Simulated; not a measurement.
The structure below was handed to an optimiser as a first guess. Si(Me)2, multiplicity 1.

```xyz
9

Si    -0.0194     0.0159     1.2787
C      0.5657     1.3373     0.0444
H      0.0988     2.2721     0.2158
H      0.4308     1.1044    -1.0328
H      1.6920     1.5071     0.1389
C     -0.5939    -1.3487     0.0336
H      0.2435    -1.7962    -0.4291
H     -1.2333    -0.9686    -0.7685
H     -1.1842    -2.1233     0.5191
```
Charge 0, spin multiplicity 1.

Q: Does this structure survive relaxation with PBE0/def2-TZVP, unrestricted, and what comes out?

A: After 16 energy evaluations the energy has fallen by 3.72 kcal/mol and the intended bonds are there, in a shape that is bent, 98°. The end point (C2): minimum.

Final distances Si1–C2 1.897 Å, Si1–C6 1.897 Å; angles at Si1 98°.

No other multiplicity that converged ends lower. At the end point <S²> = 0.00. Bonds are judged by distance (1.2 times the sum of covalent radii, 1.32 for bridging hydrogen, 1.5 where pieces are held stiffly; atoms across a flat four-ring of two O, N, S or halogen bridges, and doubly bridged s-block atoms, are not joined).
